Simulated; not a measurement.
The numbers below are computed, except where a source is named.
Species: Og. Configuration: [Rn] 5f14 6d10 7s2 7p6 (a chosen configuration; the ground configuration is not known). Code: a radial shooting solver on a logarithmic mesh with Libxc functionals. Model: Dirac Kohn-Sham, PBE, spin-unpolarised, spherical densities, finite nucleus; Fermi nuclear charge, rms radius 6.14 fm (estimated from 0.836 A^(1/3) + 0.57 fm).

Unscreened Slater integrals over Kohn-Sham orbitals (cm^-1). Large and small components are both included.

integral          value
F0(7p3/2,7p3/2)   66727
F2(7p3/2,7p3/2)   35859
F0(7p3/2,7p1/2)   76466
G2(7p3/2,7p1/2)   31385
F0(7p3/2,7s1/2)   79248
G1(7p3/2,7s1/2)   30673
F0(7p3/2,6d5/2)   82814
F2(7p3/2,6d5/2)   26422
G1(7p3/2,6d5/2)  9162.6
G3(7p3/2,6d5/2)  7897.7
F0(7p1/2,7p1/2)   94700
F0(7p1/2,7s1/2)  101060
G1(7p1/2,7s1/2)   68545
F0(7p1/2,6d5/2)  110370
G3(7p1/2,6d5/2)   25791
F0(7s1/2,7s1/2)  109250
F0(7s1/2,6d5/2)  122320
G2(7s1/2,6d5/2)   42543
F0(6d5/2,6d5/2)  147140
F2(6d5/2,6d5/2)   79390
F4(6d5/2,6d5/2)   54026

The calculation behind this took 0.22 s of wall time on one thread (processor not recorded).
